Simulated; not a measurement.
Saddle point of CH₆BNO, singlet (CH₆BNO ([CH3][NH][BH][OH]) → CH₅N ([CH3][NH2]) + BHO ([BH][O]) (still joined by a long B–N bond); bonds formed: N2–H5; bonds broken: O4–H5; bonds weakened to dative contacts: B1–N2), PBE0-D4/def2-TZVP structure:

```xyz
10
angstrom
B -1.0306 0.9637 0.2031
N 0.3757 0.3619 -0.1335
C 0.6347 -1.0531 0.1156
O -1.4677 1.2655 -0.9856
H -0.2710 0.7466 -1.1537
H -1.4845 1.0560 1.3060
H 1.1653 0.9400 0.1331
H 0.7516 -1.2634 1.1819
H 1.5342 -1.3797 -0.4088
H -0.2076 -1.6375 -0.2581
```

Energies are electronic, without zero-point energy. Barriers and step energies count from the start structure reached by relaxing down the imaginary mode; all methods use the PBE0-D4 structures, on which another method's saddle can fall below an end. Program: an electronic-structure code. Basis: def2-TZVPP, with def2-QZVPP for the basis limit. Cores are frozen in the correlated methods. B3LYP uses VWN-RPA correlation. Extrapolation: Hartree–Fock as exp(−7.88 √X), correlation as X^−2.97.

```tsv
method	barrier (kJ/mol)	step energy (kJ/mol)
SPW92	165.8	120.7
PBE-D4	174.1	109.9
BLYP-D4	183.0	105.4
r2SCAN-D4	?	116.9
B97M-V	203.8	118.7
PBE0-D4	193.1	122.0
B3LYP-D4	198.1	116.6
r2SCAN0-D4	202.0	125.9
BHLYP-D4	?	129.6
CAM-B3LYP-D4	201.7	122.0
wB97X-V	199.3	120.4
wB97M-V	197.7	119.0
B2PLYP	197.0	115.2
PBE-QIDH	?	124.1
RPA on PBE	191.3	110.6
HF	255.4	141.1
MP2	190.3	113.2
CCSD	208.4	121.0
CCSD(T)	197.6	115.6
```

Task: Fill in the withheld barriers. (To be estimated.)

Result: Computed: PBE-QIDH 200.1; BHLYP-D4 220.4; r2SCAN-D4 188.8 kJ/mol. Each is the energy of the saddle less that of the start structure, by the same method.

For comparison, the barrier by CCSD(T) at an estimated basis limit (MP2 extrapolated from triple and quadruple zeta, plus CCSD(T) − MP2 in triple zeta) is 198.7 kJ/mol.

The T1 diagnostic stays at or below 0.016.

Labels in which every atom is bracketed show which atoms are joined, not bond orders.

For scale, one of the runs: CCSD(T)/def2-TZVPP, 208 basis functions, launched by `dft run in.yaml --threads 4 --pin off --events-out ev --progress --plain --max-ram 9574MiB`. Hardware: 4 CPU threads of an Arm Neoverse V2, shared host. Wall time 43 s; peak host memory 3 GiB.
